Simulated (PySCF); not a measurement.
Isomers of C7H11Cl, one GFN2-xTB conformer each. Single-point energies are computed at PBE0/pcSseg-1 (PySCF, gas phase, no added dispersion term), electronic only.

Question: Rank them by PBE0/pcSseg-1 energy, lowest first (kJ/mol).
A. `Cl[C@@H]1C[C@@H]2CC[C@H]1C2`
B. `[Cl:1][C@@H:2]1[C@H:3]2[CH2:4][CH2:5][CH2:6][CH2:7][C@@H:8]12` with Cl1–C2–C3–C4 141°, C2–C3–C4–C5 54°, C3–C4–C5–C6 49°, C4–C5–C6–C7 -68°
C. `[CH2:1]=[C:2]1[CH2:3][CH2:4][CH2:5][C@H:6]([Cl:7])[CH2:8]1` with C1–C2–C3–C4 122°, C2–C3–C4–C5 56°, C3–C4–C5–C6 -58°, C4–C5–C6–Cl7 180°

Answer: A (0.0), C (30.2), B (67.1).

As drawn, the highest has a three-membered ring, which the lowest lacks. GFN2-xTB itself gives, in the same order: 0.0, 80.6, 80.2. Both levels put the same isomer lowest; measured from each level's own lowest isomer, the values differ by up to 50.4 kJ/mol (C=C1CCC[C@H](Cl)C1: 80.6 against 30.2).

Question: Which frontier levels, dipoles and rotational constants go with these structures?

Answer: 
| SMILES | HOMO (eV, PBE0/pcSseg-1) | LUMO (eV) | dipole (D) | A, B, C (MHz) |
| --- | --- | --- | --- | --- |
| Cl[C@@H]1C[C@@H]2CC[C@H]1C2 | -8.07 | 0.92 | 2.23 | 3120, 1428, 1340 |
| C=C1CCC[C@H](Cl)C1 | -7.40 | 0.02 | 2.24 | 3000, 1159, 895.1 |
| Cl[C@@H]1[C@H]2CCCC[C@@H]12 | -7.42 | 0.81 | 2.41 | 3732, 1057, 914.3 |

Time and hardware: 3 timed runs behind this (PBE0/pcSseg-1 NMR shielding; inputs of 19 atoms) took 31 to 52 s of wall time each, on one thread of various AMD EPYC and Arm Neoverse processors. The hosts were shared, so the times are rough.
